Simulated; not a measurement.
Results of a calculation; reference values are marked as such.
All-electron atom: Po12+ in [Xe] 4f14 5d4.

Code: a radial shooting solver on a logarithmic mesh with Libxc functionals. Model: non-relativistic Kohn-Sham, LDA (Slater exchange, Perdew-Wang correlation), spin-unpolarised, spherical densities, point nucleus; relativity is left out, which matters for an element this heavy.

Energy parts (eV):
| part | energy |
|---|---|
| total | -561313.30 |
| kinetic | 561149.63 |
| electron-nucleus | -1319900.68 |
| Hartree | 207230.12 |
| exchange-correlation | -9792.38 |

Orbitals (lengths in bohr, moments of r in powers of bohr):
[
 {"orbital": "1s", "occ.": "2", "eigenvalue (eV)": "-83236.78", "<r>": "0.01802"},
 {"orbital": "2s", "occ.": "2", "eigenvalue (eV)": "-14290.58", "<r>": "0.07571"},
 {"orbital": "2p", "occ.": "6", "eigenvalue (eV)": "-13787.32", "<r>": "0.06390"},
 {"orbital": "3s", "occ.": "2", "eigenvalue (eV)": "-3607.444", "<r>": "0.1900"},
 {"orbital": "3p", "occ.": "6", "eigenvalue (eV)": "-3365.829", "<r>": "0.1806"},
 {"orbital": "3d", "occ.": "10", "eigenvalue (eV)": "-2913.528", "<r>": "0.1572"},
 {"orbital": "4s", "occ.": "2", "eigenvalue (eV)": "-982.3442", "<r>": "0.4129"},
 {"orbital": "4p", "occ.": "6", "eigenvalue (eV)": "-875.0681", "<r>": "0.4145"},
 {"orbital": "4d", "occ.": "10", "eigenvalue (eV)": "-676.1677", "<r>": "0.4160"},
 {"orbital": "4f", "occ.": "14", "eigenvalue (eV)": "-404.6783", "<r>": "0.4166"},
 {"orbital": "5s", "occ.": "2", "eigenvalue (eV)": "-332.9699", "<r>": "0.8659"},
 {"orbital": "5p", "occ.": "6", "eigenvalue (eV)": "-293.4449", "<r>": "0.9063"},
 {"orbital": "5d", "occ.": "4", "eigenvalue (eV)": "-225.0128", "<r>": "1.008"}
]

The highest occupied level is 5d at -225.01 eV. For comparison, the ionisation energy in NIST's Atomic Spectra Database is 235 eV (theoretical). In exact Kohn-Sham theory the highest level is minus the ionisation energy; the functional's error, spin-orbit coupling or QED terms that a run lacks, the filling of open shells and the uncertainty of a tabulated value can all part the two. The electron density at the nucleus is 4.258e+05 e/bohr^3. The density falls to 0.001 e/bohr^3 at r = 2.21 bohr.

Beside tabulated values, note that spin-unpolarised runs miss the spin-polarisation part of the exchange energy of open shells.

The run behind this took 0.11 s on one thread (processor not recorded).
